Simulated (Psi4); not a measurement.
H₂Te, charge +1, doublet, geometry from GFN2-xTB (a state made from the parent by changing its charge; the spin is typed, not shown lowest) (core potentials on Te); Psi4 1.11 with HF/def2-SVP.

A correct input:

Psi4 was given this input:
```
memory 2 GB

molecule {
1 2
Te
H  1 1.646390
H  1 1.646390 2 92.192611
}

set {
  basis def2-svp
  reference uhf
}

energy('scf')
print_variables()
```

It converges to -267.84442 Eh.

Edit:
```diff
 molecule {
-1 2
+2 1
 Te
```

Q: What happens when this is run?

A: Charge and multiplicity are swapped. The run ends without an error, but with the wrong result: -267.20459 Eh against -267.84442 Eh for the correct input (401.5 kcal/mol). Signs: <S^2> 0.00 in place of 0.76.

Edit:
```diff
 molecule {
-1 2
+1 4
 Te
```

Q: What happens when this is run?

A: The multiplicity was typed as 4. The run ends without an error, but with the wrong result: -267.56678 Eh against -267.84442 Eh for the correct input (174.2 kcal/mol). Signs: <S^2> 3.82 in place of 0.76.

Edit:
```diff
   reference uhf
+  maxiter 4
 }
```

Q: What does the program do after this edit?

A: maxiter is too small. The run doesn't converge: `Could not converge SCF iterations in 4 iterations.`.

Edit:
```diff
 H  1 1.646390
-H  1 1.646390 2 92.192611
+H  1 92.192611 2 1.646390
 }
```

Q: What does the program do after this edit?

A: Distance and angle are swapped in row 3. The run ends without an error, but with the wrong result: -267.77396 Eh against -267.84442 Eh for the correct input (44.22 kcal/mol). Signs: nuclear repulsion 7.86 Eh in place of 15.65 Eh; <S^2> 1.77 in place of 0.76.
